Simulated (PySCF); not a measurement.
# 29Si chemical shifts

[PySCF 2.14.0 with density-fitted response routines: geometry: GFN2-xTB; shieldings: GIAO PBE0/pcSseg-1; equivalent nuclei averaged; no solvent; single conformer; non-relativistic]

Shieldings were converted by a linear fit to measured shifts: 29Si (scatter 8.9 ppm rms, 25.8 ppm with the 6 outliers that the fit left out vs TMS, solution or neat liquid). Occasional misses reach two or three times the rms, and more in compound classes unlike the fitted ones.

**Question.** Give the 29Si shifts of `FC(F)(F)C[SiH2]C/C=C/Cl`, `C#C[SiH2][Si@H]1C[C@@H](/C=N/C)C1`, `[SiH3]CP1CCOCC1`, `CN[C@@H](C)[SiH2]C`, `CC(=S)C[SiH2][Si@@H](Cl)CCl`.

**Answer.** 
| compound | environment | δ (ppm) |
| --- | --- | --- |
| FC(F)(F)C[SiH2]C/C=C/Cl | silicon bonded to 2 C, 2 H | -44.7 |
| [CH:1]#[C:2][SiH2:3][Si@H:4]1[CH2:5][C@@H:6](/[CH:7]=[N:8]/[CH3:9])[CH2:10]1 | Si4: silicon bonded to 2 C, Si, H, in a 4-membered ring | -25.0 |
| [CH:1]#[C:2][SiH2:3][Si@H:4]1[CH2:5][C@@H:6](/[CH:7]=[N:8]/[CH3:9])[CH2:10]1 | Si3: silicon bonded to C, Si, 2 H | -94.0 |
| [SiH3]CP1CCOCC1 | silicon bonded to C, 3 H | -72.3 |
| CN[C@@H](C)[SiH2]C | silicon bonded to 2 C, 2 H | -38.6 |
| [CH3:1][C:2](=[S:3])[CH2:4][SiH2:5][Si@@H:6]([Cl:7])[CH2:8][Cl:9] | Si6: silicon bonded to C, Cl, Si, H | -17.4 |
| [CH3:1][C:2](=[S:3])[CH2:4][SiH2:5][Si@@H:6]([Cl:7])[CH2:8][Cl:9] | Si5: silicon bonded to C, Si, 2 H | -63.4 |

**Question.** Order these by 29Si shift, lowest first.
A. C[Si@H]1CC[P@H](=O)CC1
B. O=[P@@H]1CCCC[C@@H]1[SiH3]
C. C[SiH2]P1CCOCC1

**Answer.** B (-65.3 ppm, silicon bonded to C, 3 H), C (-36.8 ppm, silicon bonded to C, P, 2 H), A (-23.9 ppm, silicon bonded to 3 C, H, in a 6-membered ring).

Cost: 8 timed runs behind this (PBE0/pcSseg-1 NMR shielding; inputs of 18 to 23 atoms) needed 39 s to 2.4 min of wall time each (median 44 s), on one thread of various Arm Neoverse and Intel Xeon processors. The hosts were shared with other jobs, which can slow a run.
